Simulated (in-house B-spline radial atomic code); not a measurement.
## Two electrons outside the [Xe] 4f14 5d10 core: the curium ion Cm¹⁶⁺

Computed with a B-spline radial code for spherical atoms: configuration interaction (CI) of the two valence electrons in the field of the frozen Dirac-Fock core, alone and with many-body perturbation theory for the core (screened one- and two-electron correlation potentials), Breit and QED terms; no-pair Dirac Hamiltonian, finite nucleus. Labels give the configuration (outer n counted up each series) and the leading LS term, or the jj pair where no LS term holds 70 %.

Excitation energies (eV):

| level | purity of the LS term | CI alone | CI + MBPT + Breit + QED |
| --- | --- | --- | --- |
| 6s2 1S0 | 0.999 | 0 | 0 |
| 6s6p 3P°0 | 1.0 | 24.19 | 25.164 |
| 6s6p 3P°1 | 0.767 | ? | ? |
| 5f6s 3F°2 | 1.0 | 28.536 | 27.761 |
| 5f6s 3F°3 | 0.836 | 28.917 | 28.188 |
| 5f6s 3F°4 | 1.0 | 30.513 | 29.844 |
| 5f6s 1F°3 | 0.835 | 31.605 | 31.001 |
| 6s6p 3P°2 | 1.0 | 47.621 | 48.701 |
| 6s6p 1P°1 | 0.764 | 52.967 | 52.669 |
| 5f6p 3G3 | 0.712 | 56.056 | 55.466 |
| 5f6p (5/2,1/2)2 | 0.549 (3F) | ? | ? |
| 6p2 (1/2,1/2)0 | 0.684 (3P) | 56.565 | 56.278 |

Where does 6s6p 3P°1 lie?

26.529 eV in CI alone and 27.059 eV with all corrections.

Where does 5f6p (5/2,1/2)2 lie?

56.807 eV in CI alone and 56.061 eV with all corrections.

What is the first ionisation energy?

314.29 eV to the 6s1/2 state of the next ion (311.86 eV from CI alone). NIST lists 311 ± 3 eV (tabulated theory).

Some electric-dipole lines (reduced elements in atomic units, length form; vacuum wavelengths from the computed energies):

| upper | lower | D bare (size) | D with core polarisation (size) | λ (nm) | A (s⁻¹) |
| --- | --- | --- | --- | --- | --- |
| 6s6p 1P°1 | 6s2 1S0 | 1.39 | 1.15 | 23.54 | 6.9e+10 |

Weak lines are less accurate than strong ones.

The calculation behind this took 4.4 min (wall time) on one thread (processor not recorded).
